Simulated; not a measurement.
Species: Pa III. Configuration: [Rn] 5f2 6d1. Method: scalar-relativistic Kohn-Sham, r2SCAN, spin-unpolarised, spherical densities, finite nucleus; meta-GGA in the generalised Kohn-Sham scheme; Fermi nuclear charge, rms radius 5.6995 fm; computed with a radial shooting solver on a logarithmic mesh with Libxc functionals.

Unscreened Slater integrals over Kohn-Sham orbitals (eV).

integral,value
"F0(6d,6d)",8.8227
"F2(6d,6d)",4.6860
"F4(6d,6d)",3.1250
"F0(6d,5f)",10.610
"F2(6d,5f)",3.9154
"F4(6d,5f)",2.2069
"G1(6d,5f)",2.7919
"G3(6d,5f)",1.9983
"G5(6d,5f)",1.4800
"F0(6d,6p)",10.287
"F2(6d,6p)",4.8584
"G1(6d,6p)",5.2124
"G3(6d,6p)",3.2801
"F0(6d,6s)",10.715
"G2(6d,6s)",2.5761
"F0(5f,5f)",16.201
"F2(5f,5f)",7.8546
"F4(5f,5f)",5.0456
"F6(5f,5f)",3.6727
"F0(5f,6p)",14.242
"F2(5f,6p)",6.6894
"G2(5f,6p)",5.0116
"G4(5f,6p)",3.5998
"F0(5f,6s)",16.038
"G3(5f,6s)",5.4359
"F0(6p,6p)",13.243
"F2(6p,6p)",7.2566
"F0(6p,6s)",14.404
"G1(6p,6s)",9.0614
"F0(6s,6s)",16.103

Derived for the open shells (J is the average intra-shell exchange parameter used in DFT+U). 5f: F4/F2 = 0.642, F6/F2 = 0.468, J = (286 F2 + 195 F4 + 250 F6)/6435 = 0.6447 eV. 6d: Racah B = F2/49 - 5 F4/441 = 0.06020 eV, C = 35 F4/441 = 0.2480 eV, C/B = 4.12, F4/F2 = 0.667, J = (F2 + F4)/14 = 0.5579 eV.

Run time: the run behind this needed 0.16 s on one thread (processor not recorded).
